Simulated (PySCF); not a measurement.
Atoms are numbered as in `[CH3:1][GeH:2]([CH3:3])[O:4][GeH2:5][CH2:6][SiH3:7]`; H(Xn) means a hydrogen on atom n.

Geometry: PBE0-D3(BJ)/def2-SVP; GIAO shifts from PySCF 2.14, gas phase, non-relativistic, averaged over equivalent atoms.

At B97-2/pcSseg-1 (244 basis functions, 49 s wall time on 1 thread of an Arm Neoverse V2, shared host):
```json
{"atoms": "C1/C3", "δ (ppm)": "1.2"}
{"atoms": "C6", "δ (ppm)": "-4.9"}
{"atoms": "Ge2", "δ (ppm)": "56.6"}
{"atoms": "Ge5", "δ (ppm)": "-21.6"}
{"atoms": "O4", "δ (ppm)": "23.9"}
{"atoms": "Si7", "δ (ppm)": "-66.9"}
{"atoms": "H(Ge2)", "δ (ppm)": "5.19"}
{"atoms": "H(Ge5)", "δ (ppm)": "5.15"}
{"atoms": "H(Si7)", "δ (ppm)": "3.96"}
{"atoms": "H(C1)/H(C3)", "δ (ppm)": "0.37"}
{"atoms": "H(C6)", "δ (ppm)": "0.10"}
```

Chemical shifts δ = σref − σ; ¹³C (σ = 183.69 ppm), ²⁹Si (σ = 357.41 ppm), ¹H (σ = 31.38 ppm) vs TMS; ⁷³Ge (σ = 1321.30 ppm) against GeMe4; ¹⁷O (σ = 331.62 ppm) vs H2O, all at this level.

**Question.** Estimate the result of repeating the calculation with PBE0/pcSseg-1.

**Answer.** 
```json
{"atoms": "C1/C3", "δ at PBE0/pcSseg-1": "0.6", "change": "-0.6"}
{"atoms": "C6", "δ at PBE0/pcSseg-1": "-5.6", "change": "-0.7"}
{"atoms": "Ge2", "δ at PBE0/pcSseg-1": "62.6", "change": "+6.0"}
{"atoms": "Ge5", "δ at PBE0/pcSseg-1": "-16.5", "change": "+5.1"}
{"atoms": "O4", "δ at PBE0/pcSseg-1": "23.2", "change": "-0.7"}
{"atoms": "Si7", "δ at PBE0/pcSseg-1": "-69.4", "change": "-2.5"}
{"atoms": "H(Ge2)", "δ at PBE0/pcSseg-1": "5.25", "change": "+0.06"}
{"atoms": "H(Ge5)", "δ at PBE0/pcSseg-1": "5.20", "change": "+0.05"}
{"atoms": "H(Si7)", "δ at PBE0/pcSseg-1": "4.04", "change": "+0.08"}
{"atoms": "H(C1)/H(C3)", "δ at PBE0/pcSseg-1": "0.36", "change": "-0.01"}
{"atoms": "H(C6)", "δ at PBE0/pcSseg-1": "0.10", "change": "+0.00"}
```

References, each an isolated molecule treated in the same way: TMS for ¹³C (σ = 184.41 ppm) and ²⁹Si (σ = 351.99 ppm) and ¹H (σ = 31.27 ppm); ⁷³Ge (σ = 1330.28 ppm) vs GeMe4; H2O for ¹⁷O (σ = 334.56 ppm).

The largest change is at Ge2 (germanium bonded to 2 C, O, H). Cost: 244 basis functions, 51 s wall time on 1 thread of an Arm Neoverse V2, shared host.

Relativistic effects, spin–orbit coupling among them, are left out; they matter for Ge and for the light atoms bonded to it. Experimental scales use liquid or dissolved standards, which lie at an offset from isolated H2O (liquid H2O: subtract about 36 ppm).
